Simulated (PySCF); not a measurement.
Compound: C4H9BN2.
SMILES: `C=C(C#N)C[BH2-][NH3+]`

Torsions of this conformer, `[CH2:1]=[C:2]([C:3]#[N:4])[CH2:5][BH2-:6][NH3+:7]`: C1–C2–C5–B6 -118°, C2–C5–B6–N7 -73°.

The closed-shell ground state was solved at several levels (PySCF, density fitting, gas phase, non-relativistic). Isolated species at its PBE0-D3(BJ)/def2-SVP geometry (one conformer only).

```json
{"level": "wB97X-D/def2-SVPD", "basis functions": "212", "HOMO (eV)": "-9.16", "LUMO (eV)": "0.57", "gap (eV)": "9.73", "dipole (D)": "1.94"}
{"level": "CAM-B3LYP/pcSseg-1", "basis functions": "164", "HOMO (eV)": "-8.62", "LUMO (eV)": "0.04", "gap (eV)": "8.66", "dipole (D)": "2.11"}
{"level": "PBE0/pcSseg-1", "basis functions": "164", "HOMO (eV)": "-7.34", "LUMO (eV)": "-1.11", "gap (eV)": "6.23", "dipole (D)": "2.14"}
```

(1) What might B3LYP/pcJ-1 (279 basis functions) give for the same quantities?

(2) Over all these levels, which gives the widest orbital gap and which the narrowest?

(3) How far do the dipole and the HOMO energy spread over the levels?

Answers

(1) HOMO -7.12 eV, LUMO -1.31 eV, gap 5.81 eV, dipole 2.11 D.

(2) wB97X-D/def2-SVPD (range-separated hybrid) has the widest, 9.73 eV, and B3LYP/pcJ-1 (global hybrid, 20 % exact exchange) the narrowest, 5.81 eV. Functional and basis both differ between the two, so the spread mixes both effects.

(3) The dipole runs from 1.94 to 2.14 D (mean 2.08 D) and the HOMO from -9.16 to -7.12 eV.

Wall-clock times with 16 atoms in the input: CAM-B3LYP/pcSseg-1 NMR shielding, 15 s; PBE0/pcSseg-1 NMR shielding, 15 s; B3LYP/pcJ-1 indirect spin-spin coupling, 38 s; TDDFT wB97X-D/def2-SVPD, 2.2 min. They ran on one thread of AMD EPYC 9R45 (where recorded). This isn't a like-for-like benchmark. Some hosts were shared with other jobs, which can slow a run.
